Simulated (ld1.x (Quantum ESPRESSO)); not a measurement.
## Pu (Z = 94): RRKJ pseudisation with PBE, scalar-relativistic reference atom.

```
Element                 : plutonium (Pu)
Generator               : ld1.x (Quantum ESPRESSO) 7.5
Type                    : norm-conserving RRKJ (Kleinman–Bylander form)
Functional              : PBE
Relativity              : scalar-relativistic
Frozen core             : [Xe] 4f14 5d10
Valence charge          : 16
Reference configuration : 5f6 6s2 6p6 6d0 7s2 7p0
Partial waves           : 6s (bound): rc 2.00 bohr; 6p (bound): rc 2.35 bohr; 6d (bound, empty): rc 3.35 bohr; 5f (bound): rc 1.65 bohr
Local potential         : all-electron potential smoothed inside 1.90 bohr (lloc = -1)
Core correction         : Bessel-smoothed model core inside 1.25 bohr
rho0                    : 0.005
```

Occupied shells without a wave of their own: 7s. They enter only through the test configuration that unscreens the potential, and ld1.x also counts them in the model core charge.

- Cutoffs needed: 80 Ry and 100 Ry (the cutoffs (Ry, on a coarse ladder) from which the occupation-weighted sum of valence levels, in a spherical-Bessel basis at the reference potential, stays within 10 and 1 mRy of its value at 400 Ry)
- Ghost test: no extra level below or beside the all-electron valence levels (s, p, d, f tested) (spherical-Bessel basis up to 400 Ry, 20 bohr box)
- Largest excitation error: -1812 meV (all-electron minus pseudo) for 5f5 6s2 6p6 6d0 7s0 7p0, out of 7 test configurations

ld1.x takes every shell without a wave as core, so the model core holds the 7s electrons as well and exchange and correlation see them twice. This cancels in the reference configuration, but the file is broken for other ones, and its errors say nothing about a proper core correction.

The calculation behind this took 4.6 s of wall time on one thread (processor not recorded).
